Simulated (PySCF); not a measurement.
¹⁷O chemical shifts

Calculated, not measured (PySCF): PBE0/pcSseg-1 with gauge-including orbitals, geometry from GFN2-xTB. No relativistic terms, isolated molecule, a single conformation, rapidly exchanging positions averaged.

Shieldings were converted by a linear fit to measured shifts: ¹⁷O (scatter 10.7 ppm rms, 12.2 ppm with the 3 outliers that the fit left out vs liquid water, solution or neat liquid). A few per cent of atoms miss by over 2 rms, more outside the fitted compound classes.

Give the ¹⁷O shifts of `Fc1ccc(C2CC2)o1`, `O=c1cccco1`, `C=C1C=C1OC=O`, `C=CC#CC(=O)O`, `CO[C@]12C=C[C@]3(F)[C@H]1[C@@H]32`.

## Answers


```
                                    compound                environment  δ (ppm)
                             Fc1ccc(C2CC2)o1       aromatic ring oxygen    211.2
  [O:1]=[c:2]1[cH:3][cH:4][cH:5][cH:6][o:7]1        O1: carbonyl oxygen    351.8
  [O:1]=[c:2]1[cH:3][cH:4][cH:5][cH:6][o:7]1            O7: ring oxygen    243.8
[CH2:1]=[C:2]1[CH:3]=[C:4]1[O:5][CH:6]=[O:7]  O7: ester carbonyl oxygen    393.4
[CH2:1]=[C:2]1[CH:3]=[C:4]1[O:5][CH:6]=[O:7]    O5: ester alkoxy oxygen    184.0
[CH2:1]=[CH:2][C:3]#[C:4][C:5](=[O:6])[OH:7]        O6: carbonyl oxygen    378.8
[CH2:1]=[CH:2][C:3]#[C:4][C:5](=[O:6])[OH:7]   O7: acid hydroxyl oxygen    158.6
           CO[C@]12C=C[C@]3(F)[C@H]1[C@@H]32               ether oxygen    -15.0
```

In solution the two oxygens of a carboxylic acid give one averaged line by proton exchange, and hydrogen bonding shields acid and N–H amide carbonyl oxygens by tens of ppm; neither is in these numbers.

Run times: 5 timed runs behind this (PBE0/pcSseg-1 NMR shielding; inputs of 11 to 16 atoms) took 9.2 to 78 s of wall time each (median 22 s), on one thread of Arm Neoverse N1 or Intel Xeon at 2.7 GHz (where recorded). Some hosts were shared with other jobs, which can slow a run.
